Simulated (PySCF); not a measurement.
C₄H₄F₂O₂, SMILES O1C(OC1=C)C(F)F.

Geometry: B3LYP-D3(BJ)/def2-SVP. This is a generated structure with no PubChem entry under its InChIKey; it may be hypothetical. The values are those of a single conformer.

Level of theory: PySCF with ωB97X/def2-TZVP.

Symmetry labels are those of the subgroup Cs that the program uses (full group Cs).

**Question.** List the valence orbital energies around the gap with their symmetry. (Estimate from the structure and the level; the computed values follow.)

**Answer.** 
```
orbital  symmetry  energy (eV)
-------  --------  -----------
HOMO−7         A"       -14.74
HOMO−6         A'       -14.70
HOMO−5         A"       -14.44
HOMO−4         A'       -14.41
HOMO−3         A"       -13.20
HOMO−2         A"       -12.83
HOMO−1         A'       -12.82
HOMO           A'        -9.25
LUMO           A"         2.91
LUMO+1         A'         3.06
LUMO+2         A'         3.79
LUMO+3         A'         3.98
```
